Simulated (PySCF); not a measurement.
Species: C₁₀H₁₃FO.
Numbering: `[CH3:1][C:2]#[C:3][C@@:4]1([CH2:5][CH3:6])[CH2:7][CH2:8][O:9][CH:10]=[C:11]1[F:12]` (hydrogens: H13, H14, H15 on C1; H16, H17 on C5; H18, H19, H20 on C6; H21, H22 on C7; H23, H24 on C8; H25 on C10)

Cartesian coordinates in Å at the PBE0-D3(BJ)/def2-SVP level; atoms count from 1:
```xyz
25
C10H13FO angstrom
C      3.0175    0.7214   -1.9640
C      1.7787    0.4264   -1.2625
C      0.7363    0.1918   -0.6889
C     -0.5330   -0.0841    0.0010
C     -1.1078   -1.4456   -0.4570
C     -0.2106   -2.6338   -0.1609
C     -0.3446   -0.0534    1.5332
C     -0.2560    1.3700    2.0403
O     -1.4485    2.0891    1.7961
C     -1.9340    1.9417    0.5455
C     -1.5236    1.0055   -0.3174
F     -2.0326    0.9824   -1.5573
H      2.8181    1.2267   -2.9219
H      3.6660    1.3820   -1.3674
H      3.5838   -0.1983   -2.1820
H     -1.3038   -1.3791   -1.5379
H     -2.0886   -1.5696    0.0333
H      0.7865   -2.4945   -0.6066
H     -0.0774   -2.7928    0.9202
H     -0.6401   -3.5570   -0.5773
H      0.5631   -0.6068    1.8140
H     -1.2074   -0.5521    2.0052
H     -0.0961    1.4024    3.1266
H      0.5867    1.8891    1.5446
H     -2.7085    2.6651    0.2811
```

Computed with PySCF 2.14.0, density-fitted response routines, TDDFT B3LYP/def2-SVPD, vertical, gas phase, core orbitals frozen in the response.

Transition dipole moments from the ground state, in atomic units and in the frame of the coordinates above (overall signs are arbitrary), for the states with f of 0.002 or more among the lowest 7:

| state | E (eV) | μx | μy | μz |
| --- | --- | --- | --- | --- |
| S1 | 5.553 | -0.052 | 0.258 | 0.250 |
| S2 | 5.918 | -0.259 | 0.218 | 0.269 |
| S3 | 6.029 | -0.411 | 0.494 | 0.493 |
| S4 | 6.114 | -0.157 | 0.079 | 0.028 |
| S5 | 6.293 | -0.064 | 0.332 | 0.163 |
| S6 | 6.326 | 0.093 | -0.145 | -0.304 |
| S7 | 6.346 | -0.217 | -0.100 | 0.108 |

(1) What oscillator strength does each state have?

(2) Which bond between heavy atoms lies closest to the direction of the S3 transition dipole?

(3) What angle do the transition dipoles of S2 and S7 make?

(4) How is the summed strength of these states shared among x, y and z?

(5) What peak molar absorption coefficient would the strongest computed level give as a lone Gaussian band 0.5 eV wide at half height?

## Answers

(1) f = (2/3) ΔE |μ|² with ΔE in hartree (27.2114 eV).

```csv
state,|μ|² (au),|μ| (D),f
S1,0.132,0.92,0.018
S2,0.187,1.10,0.027
S3,0.656,2.06,0.097
S4,0.032,0.45,0.005
S5,0.141,0.96,0.022
S6,0.122,0.89,0.019
S7,0.069,0.67,0.011
```

(2) C10–C11, at 13° from it; next C7–C8 at 42°.

(3) |cos θ| = |μa·μb| / (|μa| |μb|) = 0.56, so θ ≈ 56° (taken between 0 and 90°, since the signs are arbitrary).

(4) (2/3) Σ ΔE μα² gives 0.048 for x, 0.075 for y and 0.075 for z, 0.198 in all.

(5) ε(max) = 2.175×10⁸ f / FWHM, with the width in cm⁻¹. S3: 2.175×10⁸ × 0.0968 / 4033 ≈ 5200 L mol⁻¹ cm⁻¹.

One conformer stands for the species.

The TDDFT B3LYP/def2-SVPD run behind this (25 atoms in its input) took 3.2 min on 2 threads of Intel Xeon at 2.7 GHz, with a peak memory of 2 GiB. The host was shared with other jobs.
